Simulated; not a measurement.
Harmonic frequencies (cm⁻¹) at PBE0-D4/def2-TZVP from the program: 91, 153, 173, 204, 240, 262, 286, 311, 431, 572, 579, 753, 763, 850, 947, 2701, 2715, 3909.

Each molecule was computed in one conformer, which needn't be the lowest.

**Question.** Which molecule is it?
A. `N=C(O)[SiH3]`
B. `O[Si](S)(S)Cl`
C. `[CH3][Al]1[CH2][O]1`
D. `B[SiH](Cl)Br`

**Answer.** B.

Wall times of runs on species here: PBE0-D4/def2-TZVP vibrational analysis (4 runs), 68 s to 2.4 min each. They ran on 2 to 4 threads of Arm Neoverse V2 or Intel Xeon 6975P-C (where recorded). Some shared hosts; development build.
